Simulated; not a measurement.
All-electron atom: the uranium ion U49+ in [Kr] 4d7 (the NIST ground configuration). All-electron calculation, Dirac Kohn-Sham, relativistic LDA (MacDonald-Vosko exchange, VWN5 correlation), spin-unpolarised, spherical densities, finite nucleus; open shells fill j = l - 1/2 first; Fermi nuclear charge, rms radius 5.8571 fm. Program: a radial shooting solver on a logarithmic mesh with Libxc functionals.

Normalised radial functions P(r) = r R(r) (large component), r in bohr:

```
   r/bohr * 4d3/2 (the largest magnitude, 1.89, reaches the edge; | marks zero)
  0.00117                             *
 0.001717                             *
 0.002501                             *
 0.003672                             *
 0.005348                             *
 0.007851                             *
  0.01143                             |*
  0.01679                             | *
  0.02445                             |   *
   0.0359                             |       *
  0.05228                             |            *
  0.07676                             |                 *
   0.1118                             |              *
   0.1641                          *  |
    0.239     *                       |
   0.3509  *                          |
   0.5111                  *          |
   0.7504                            *|
    1.093                             *
    1.605                             *
```

4d3/2: eigenvalue -2814.5 eV, 1 radial node at r = 0.157 bohr, <r> = 0.309 bohr, 90 % of the charge inside 0.451 bohr.

Timing: the calculation behind this needed 0.11 s (wall time) on one thread (processor not recorded).
